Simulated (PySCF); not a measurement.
O4Os, triplet, at a GFN2-xTB geometry of the parent state (such geometries of metal compounds can be far from the true shape) (another spin typed on purpose, not shown lowest) (core potentials on Os).

Input for PySCF:
```python
from pyscf import gto, scf, dft

mol = gto.Mole()
mol.atom = '''
    Os    0.000000   -0.000000    0.000000
    O     1.112794    0.658356   -0.975418
    O     0.738504   -0.820376    1.185234
    O    -0.936291   -1.009404   -0.853021
    O    -0.915007    1.171423    0.643205
'''
mol.basis = 'def2-sv(p)'
mol.ecp = {'Os': 'def2-sv(p)'}
mol.charge = 0
mol.spin = 2
mol.verbose = 3
mol.build()

mf = dft.ROKS(mol)
mf.xc = 'camb3lyp'
mf.kernel()
```

What does this run give for the total energy, nuclear repulsion energy?


The total energy is -390.8986 Eh. The nuclear repulsion energy is 244.1154 Eh.

These values belong to the state on which the SCF converged, which isn't shown to be the lowest.

Roughly what does it cost on one core?

roughly 40 core-seconds.
